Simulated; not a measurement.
Results of a calculation; reference values are marked as such.
Exchange energies: the exact (Fock) value of the Kohn-Sham orbitals and density-functional approximations, as 100 (|E| - |E exact|)/|E exact|, negative where the magnitude is too small. Species: Og [Rn] 5f14 6d10 7s2 7p6; Re2+ [Xe] 4f14 5d5; Ti4+ [Ar]; Cd [Kr] 4d10 5s2. Code: a radial shooting solver on a logarithmic mesh with Libxc functionals. Model: non-relativistic Kohn-Sham, exchange-only LDA, spin-polarised, spherical densities, point nucleus. Every spin shell is full or empty, so the densities are truly spherical. Functionals are evaluated on that one density, not self-consistently.

| functional | Og | Re2+ | Ti4+ | Cd |
|---|---|---|---|---|
| exact (hartree) | -645.552 | -309.495 | -39.5934 | -148.615 |
| LDA | -3.22 | -3.83 | -7.27 | -4.88 |
| revPBE | -0.30 | -0.16 | -0.20 | -0.23 |
| RPBE | -0.27 | -0.12 | -0.08 | -0.18 |
| PW86 | -0.54 | -0.27 | +0.33 | -0.12 |
| OPTX | +2.29 | +1.92 | +0.22 | +1.23 |
| WC | -0.56 | -0.54 | -1.42 | -0.82 |
| AM05 | -3.08 | -3.61 | -6.44 | -4.54 |
| SOGGA | -1.57 | -1.76 | -3.28 | -2.26 |
| G96 | +0.45 | +0.56 | +0.15 | +0.39 |
| EV93 | -0.63 | -0.39 | +0.75 | -0.23 |
| APBE | +0.14 | +0.36 | +0.50 | +0.37 |
| TPSS | -0.54 | -0.32 | +0.13 | -0.22 |
| SCAN | -0.09 | +0.14 | +0.30 | +0.21 |
| r2SCAN | -0.30 | -0.10 | 0.00 | -0.06 |
| MVS | -0.02 | +0.14 | -0.18 | +0.09 |

Cost: 4 timed runs behind this took 0.17 to 0.5 s of wall time each, on one thread (processor not recorded).
